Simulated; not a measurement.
Results of a calculation; reference values are marked as such.
Species: the aluminium ion Al4+. Configuration: [He] 2s2 2p5.

Code: a radial shooting solver on a logarithmic mesh with Libxc functionals. Model: Dirac Kohn-Sham, PBE, spin-unpolarised, spherical densities, finite nucleus; open shells fill j = l - 1/2 first; Fermi nuclear charge, rms radius 3.061 fm.

Energy parts (Ry):
| part | energy |
|---|---|
| total | -472.55107 |
| kinetic | 473.80389 |
| electron-nucleus | -1084.63539 |
| Hartree | 171.44264 |
| exchange-correlation | -33.16221 |

Orbitals (lengths in bohr, moments of r in powers of bohr; <r^-3> diverges for s and p1/2):
orbital,occ.,eigenvalue (Ry),<r^4>,<r>,<r^-3>
1s1/2,2,-116.8995,0.0009787,0.1201,-
2s1/2,2,-12.95727,0.3413,0.6035,-
2p1/2,2,-10.21464,0.3424,0.5648,-
2p3/2,3,-10.17850,0.3463,0.5667,39.30

The highest occupied level is 2p3/2 at -138.49 eV. The electron density at the nucleus is 1504 e/bohr^3. For comparison, the ionisation energy in NIST's Atomic Spectra Database is 153.83 eV (semi-empirical). In exact Kohn-Sham theory the highest level is minus the ionisation energy, but local and semilocal functionals leave it too shallow, through self-interaction and a potential that decays too fast; potentials with the right tail come closer. Summed over all electrons, <r^2> = 2.909 bohr^2, which gives a Langevin (diamagnetic) susceptibility term of -2.3 x 10^-6 cm^3/mol.

Beside tabulated values, note that spin-unpolarised runs miss the spin-polarisation part of the exchange energy of open shells.

Time and hardware: the run behind this needed 0.04 s of wall time on one thread (processor not recorded).
